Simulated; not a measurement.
Fractional charge and spin in the 6p shell of actinium: the spin-up occupation runs from 2 to 3 and the spin-down occupation from 2 to 3; the fullest corner is Ac+, [Hg] 7s2 6p(up 3, down 3). Calculated with a radial shooting solver on a logarithmic mesh with Libxc functionals: scalar-relativistic Kohn-Sham, PBE, spin-polarised, spherical densities, finite nucleus; Fermi nuclear charge, rms radius of each element as measured or else 0.836 A^(1/3) + 0.57 fm. Energy (eV) above the fullest corner. The planes named below are the two flat planes that join the four corners, with an edge along up + down = one added electron.

\begin{tabular}{lrrrrr}
down \ up & 2 & 2.25 & 2.5 & 2.75 & 3 \\ \hline
2 & 74.094 & 62.539 & 51.629 & 41.358 & 31.718 \\
2.25 & 62.539 & 51.680 & 41.457 & 31.864 & 22.891 \\
2.5 & 51.629 & 41.457 & 31.913 & 22.986 & 14.669 \\
2.75 & 41.358 & 31.864 & 22.986 & 14.715 & 7.042 \\
3 & 31.718 & 22.891 & 14.669 & 7.042 & 0.000 \\
\end{tabular}

Corners above the fullest one (they belong to Ac2+ and the next ion): (up 3, down 2) 31.718 eV, (up 2, down 3) 31.718 eV, (up 2, down 2) 74.094 eV. With half an added electron in each spin the energy lies 0.195 eV from the planes, and with half an added electron in spin up alone -1.277 eV. The planes are only a guide here: the flat-plane condition holds for ground states with one frontier orbital, while this shell lies below other occupied shells, so the corners above the fullest one are inner-hole states and not the ground states of those ions.

Cost: 15 timed runs behind this needed 0.4 to 0.43 s of wall time each (median 0.41 s), on one thread (processor not recorded).
